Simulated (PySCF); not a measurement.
# Sg⁹⁷⁺: ionisation energy

Sg⁹⁷⁺ [He] 2s2 2p5 (2P) → Sg⁹⁸⁺ [He] 2s2 2p4 (3P), as a difference of total energies. Calculation: PySCF 2.14, in an uncontracted even-tempered set (17 s from 95 bohr⁻², ratio 2.2; 10 p from 120 bohr⁻², ratio 2.2; 5 d from 470 bohr⁻², ratio 2.4; 5 f from 700 bohr⁻², ratio 2.4; 4 g from 1100 bohr⁻², ratio 2.4); no relativity, point nucleus. Correlated levels: nothing frozen; virtual orbitals above 40 to 60 times the deepest correlated orbital energy dropped. The calculations carry no spin-orbit coupling.

| method | ionisation energy (eV) |
| --- | --- |
| UHF | 34066.2 |
| LDA | 34055.2 |
| PBE | 34062.7 |
| PBE0 | 34064.1 |
| r2SCAN | 34070.6 |
| B3LYP | 34065.3 |
| TPSS | 34062.1 |
| MP2 (all electrons) | 34067.8 |
| SCS-MP2 (all electrons) | 34067.8 |

Spin-orbit coupling is strong in these open shells (close to jj coupling). The scalar numbers leave it out and a first-order estimate fails, so it can dominate the gap to the real levels.

All relativistic terms are absent from these numbers, so their closeness to the reference says little about the methods.

For comparison: 35000 ± 400 eV (theoretical estimate listed by NIST; NIST Atomic Spectra Database, ionization energies).
